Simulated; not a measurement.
Reaction (ligand exchange at the Al–O bond): `[CH3][AlH][O][SiH](F)F` + `FCS` → `[CH3][AlH][S]CF` + `O[SiH](F)F`

Computed with an electronic-structure code on PBE0-D4/def2-TZVP structures; ΔE is electronic, products minus reactants. CBS: MP2 limit from def2 TZ/QZ plus the TZ coupled-cluster correction, frozen cores. Functionals use def2-TZVPP. Each species was taken in one conformer, which may not be the lowest.

```json
{"level": "r2SCAN-D4", "ΔE (kcal/mol)": "12.8"}
{"level": "PBE0-D4", "ΔE (kcal/mol)": "11.3"}
```

What does CCSD(T)/CBS give? (Best estimate.)

The calculation gave: +13.3 kcal/mol. The listed levels differ from it by -0.5, -2.0 kcal/mol.

Largest T1 diagnostic among the species: 0.012.

In def2-TZVPP, CCSD(T) changes the Hartree–Fock value by −3.3 kcal/mol (the triples alone add −0.9 kcal/mol) and MP2 changes it by −3.9 kcal/mol. From PBE to PBE0 (25 % exact exchange), in def2-TZVPP and without D4, ΔE moves by +0.8 kcal/mol.

CCSD(T)/CBS has its own doubt, a few kJ/mol and more with outer-core shells, so smaller differences from it don't rank the levels.

Wall times of runs on species here (6 to 11 atoms): PBE0-D4/def2-TZVPP single point (4 runs), 1.4 to 3.9 s each; CCSD(T)/def2-TZVPP single point (4 runs), 14 s to 3.1 min each. They ran on 2 to 4 threads of Arm Neoverse V1 or Intel Xeon Platinum 8488C (where recorded). Some hosts were shared with other jobs. The program was a development build.
